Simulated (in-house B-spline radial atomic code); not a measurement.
Radial electron density of Po8+, [Xe] 4f14 5d7 9g1. Method: Dirac-Hartree-Fock, average of configuration, Fermi nucleus of rms radius 5.5628 fm. Calculated with a B-spline radial code for spherical atoms.

Columns: r (bohr), 4πr²n(r) (electrons per bohr), bar.

```
0.000398     3.62 #
0.000515    5.377 ##
0.000666    7.913 ##
0.000861    11.53 ###
 0.00111    16.57 #####
 0.00144    23.68 #######
 0.00186    33.11 #########
 0.00241    45.48 #############
 0.00311    60.52 #################
 0.00402    77.96 ######################
  0.0052    96.16 ###########################
 0.00673    112.3 ###############################
  0.0087    122.6 ##################################
  0.0112    124.3 ###################################
  0.0145    118.1 #################################
  0.0188    110.6 ###############################
  0.0243    113.1 ################################
  0.0314    130.9 #####################################
  0.0406    153.2 ###########################################
  0.0526    156.9 ############################################
   0.068    137.3 #######################################
  0.0879    126.1 ###################################
   0.114    143.4 ########################################
   0.147    146.8 #########################################
    0.19    108.7 ###############################
   0.246    86.63 ########################
   0.318    101.5 ############################
   0.411    89.48 #########################
   0.531    50.45 ##############
   0.687    30.26 ########
   0.888    23.96 #######
    1.15    13.76 ####
    1.48    4.653 #
    1.92   0.8002 
    2.48  0.05773 
    3.21  0.03801 
    4.15  0.01393 
    5.37  0.04602 
    6.94 0.002291 
    8.97  0.08139 
    11.6  0.03417 
      15   0.1329 
    19.4 0.008116 
    25.1 1.905e-05 
    32.4 3.454e-09 
    41.9 3.678e-11
```

On this grid the curve has 7 maxima, near 0.0112, 0.0526, 0.147, 0.318, 5.37, 8.97, 15 bohr.

The 5d3/2 radial function P(r) = rR(r), positive near the nucleus, with its small component Q(r) (sign convention: Q ≈ (P' + κP/r)/2c):

```csv
r (bohr),P,Q
0.0052,0.001647,0.003603
0.0087,0.005719,0.008539
0.0145,0.0194,0.01861
0.0243,0.06216,0.03581
0.0406,0.1697,0.05455
0.068,0.3465,0.05358
0.114,0.3764,0.01173
0.19,-0.1194,-0.03149
0.318,-0.6006,-0.01227
0.531,0.1913,0.01982
0.888,1.123,0.01098
1.48,0.6653,-0.0006519
2.48,0.08142,-0.0004809
```

Cost: the calculation behind this took 2.8 s on one thread (processor not recorded).
